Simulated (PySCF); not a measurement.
# Pa⁸⁰⁺ (protactinium, charge +80) across methods

[Ne] 3s1, 2S determinant. All numbers are calculated (PySCF 2.14, the spin-free X2C one-electron Hamiltonian (Gaussian nucleus), in an uncontracted even-tempered set (16 s from 29 bohr⁻², ratio 2.5; 12 p from 37 bohr⁻², ratio 2.5; 4 d from 130 bohr⁻², ratio 2.7; 4 f from 200 bohr⁻², ratio 2.7)).

| method | E (hartree) | mean ε 2p α (eV) | mean ε 2p β (eV) | mean ε 3s α (eV) | Σ⟨r²⟩ (bohr²) | ⟨S²⟩ |
| --- | --- | --- | --- | --- | --- | --- |
| PBE0 | -18094.36 | -25373.0 | -25365.9 | -11803.3 | 0.05043 | 0.750 |
| UHF | -18092.07600 | -25540.2 | -25531.7 | -11850.1 | 0.05044 | 0.750 |
| r2SCAN | -18094.66 | -25343.9 | -25337.2 | -11787.7 | 0.05044 | 0.750 |
| LDA | -18079.50 | -25308.4 | -25301.8 | -11782.2 | 0.05046 | 0.750 |
| r2SCANh | -18094.45 | -25363.7 | -25356.8 | -11794.0 | 0.05044 | 0.750 |
| PBEsol | -18088.58 | -25312.1 | -25305.7 | -11784.3 | 0.05045 | 0.750 |

Task: Estimate the same row for PBE.

Result: E (hartree) = -18094.98; mean ε 2p α (eV) = -25316.7; mean ε 2p β (eV) = -25310.0; mean ε 3s α (eV) = -11787.4; Σ⟨r²⟩ (bohr²) = 0.05043; ⟨S²⟩ = 0.750.

Spin-orbit coupling, which splits the p, d and f shells strongly at this Z, is absent.
